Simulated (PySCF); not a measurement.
Rn: ionisation energy

Rn [Rn] (1S) → Rn⁺ [Xe] 4f14 5d10 6s2 6p5 (2P), as a difference of total energies. Calculation: PySCF 2.14, in aug-cc-pwCVDZ-PP with ECP60MDF (6s5p4d1f, 48 functions); scalar relativity through the core potential. Correlated levels: valence: 5s2 5p6 5d10 frozen; valence and next inner shell: nothing frozen outside the core potential. The calculations carry no spin-orbit coupling.

```
                                method  ionisation energy (eV)
                                   UHF                  10.873
                                   LDA                  11.997
                                   PBE                  11.695
                                  PBE0                  11.757
                                r2SCAN                  11.773
                                 HSE06                  11.758
                               LC-wPBE                  11.728
                                  BP86                  11.851
                                  TPSS                  11.712
                         MP2 (valence)                  11.501
                     SCS-MP2 (valence)                  11.447
    MP2 (valence and next inner shell)                  11.638
SCS-MP2 (valence and next inner shell)                  11.532
```

Question: How much does correlation contribute at MP2 (valence and next inner shell)?

Answer: 11.638 − (10.873) = 0.765 eV, measured against UHF.

The reference lies between the lowest fine-structure levels, while these numbers refer to the centres of the terms.

Errors of the correlated levels include the incompleteness of this basis and the frozen core.

For comparison: 10.748 eV (measured; NIST Atomic Spectra Database, ionization energies).
